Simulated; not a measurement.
The numbers below are computed, except where a source is named.
Si3+, configuration [Ne] 3s0.75 3p0.25 (fractional occupations, a model configuration).

Code: a radial shooting solver on a logarithmic mesh with Libxc functionals. Model: scalar-relativistic Kohn-Sham, exchange-only PBE, spin-polarised, spherical densities, point nucleus; open shells are filled with parallel spins first.

Energy parts (Ry):
part                   energy
total              -574.51100
kinetic             576.80318
electron-nucleus  -1344.03786
Hartree             231.52783
exchange            -38.80415

Orbitals (lengths in bohr, moments of r in powers of bohr; r(90%) holds 90 % of the orbital's charge):
orbital  occ.  eigenvalue (Ry)     <r>   <1/r>    <r^2>  r(90%)
1s up       1        -134.0115  0.1113   13.64  0.01667   0.199
1s down     1        -133.9990  0.1113   13.64  0.01667   0.199
2s up       1        -12.84788  0.5670   2.585   0.3842   0.894
2s down     1        -12.82385  0.5662   2.587   0.3827   0.892
2p up       3         -9.63372  0.5353   2.469   0.3613   0.900
2p down     3         -9.60857  0.5339   2.473   0.3588   0.896
3s up    0.75         -2.94858   1.846  0.7441    3.886    2.73
3p up    0.25         -2.30848   2.050  0.6593    4.841    3.08
3d up       0         -1.49292   2.470  0.4854    7.093    3.80
4s up       0         -1.22253   3.964  0.3511    17.69    5.64

The highest occupied level is 3p up at -31.409 eV. Spin moment in Bohr magnetons: 1. Summed over all electrons, <r^2> = 7.086 bohr^2, which gives a Langevin (diamagnetic) susceptibility term of -5.61 x 10^-6 cm^3/mol. The density falls to 0.001 e/bohr^3 at r = 3.09 bohr.

The run behind this needed 0.11 s of wall time on one thread (processor not recorded).
